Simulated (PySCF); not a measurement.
B(H)2(Cl)(HOMe) (CH₆BClO), SMILES ClB.CO (of its parts, which are bonded in the computed structure), neutral, multiplicity 1. Coordinates come from a PBE-D3(BJ)/def2-SVP optimisation.

Method: PBE-D3(BJ)/def2-SVP in PySCF.

Harmonic wavenumbers (cm⁻¹): 117, 181, 239, 334, 514, 594, 730, 821, 895, 978, 1054, 1132, 1141, 1152, 1294, 1391, 1413, 1431, 2429, 2514, 2984, 3092, 3125, 3672. Rotational constants (GHz): 11.94, 3.140, 2.711; symmetry number 1.

Q: Work out the zero-point energy and the ideal-gas rigid-rotor harmonic-oscillator thermochemistry at 298.15 K and 1 atm.

A: ZPE = ½ Σ hcν = ½ × 33224 cm⁻¹ = 198.72 kJ/mol. H − E(el) = 216.38 kJ/mol. Entropy in J/(mol K): translation 163.45, rotation 106.95, vibration 44.49, total 314.89. G − E(el) = 122.50 kJ/mol. Cp = 88.80 J/(mol K). Modes under 150 cm⁻¹ make the vibrational entropy uncertain.
